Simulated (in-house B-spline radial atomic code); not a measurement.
A run on As- that did not converge. Method: scalar-relativistic (X2C) B97-1, spin-polarised, spherical fractional occupations, exact exchange averaged over the configuration, Fermi nucleus of rms radius 4.0968 fm; computed with a B-spline radial code for spherical atoms.

Command:
```bash
python run_scf.py task.json out
```
Settings (nuclear radius in fm, mass in u):
```
Z                33
configuration    [Ar] 3d10 4s2 4p4
hamiltonian      x2c
method           b97_1
spin_polarised   True
nucleus          fermi
rms_radius       4.0968
atomic_mass      74.92159
speed_of_light   137.035999084
exact_exchange   averaged over the configuration
```

First and last ten iterations of the last attempt (damped for 15 steps, keeping 80 % of the old Fock matrix, then DIIS):
```
 iter        energy (Eh)    residual
    1       -2260.193199    3.84e-01
    2       -2260.532772    8.74e-02
    3       -2260.580546    5.00e-02
    4       -2260.665470    3.59e-02
    5       -2260.684075    2.51e-02
    6       -2260.690231    1.79e-02
    7       -2260.631250    1.80e-02
    8       -2260.684805    1.04e-02
    9       -2260.689710    7.39e-03
   10       -2260.688556    6.97e-03
  111       -2260.638719    1.58e-02
  112       -2260.638699    1.58e-02
  113       -2260.687257    6.32e-03
  114       -2260.686025    6.96e-03
  115       -2260.632723    1.75e-02
  116       -2260.630790    1.80e-02
  117       -2260.630669    1.81e-02
  118       -2260.631655    1.78e-02
  119       -2260.632038    1.77e-02
  120       -2260.631825    1.77e-02
 not converged after 120 iterations
```

The smallest residual met was 3.2e-03; the threshold is about 3e-07. No energy from this run should be used. Cost of the run: 7.5 s on 1 thread of Arm Neoverse N1, with other jobs on the host.
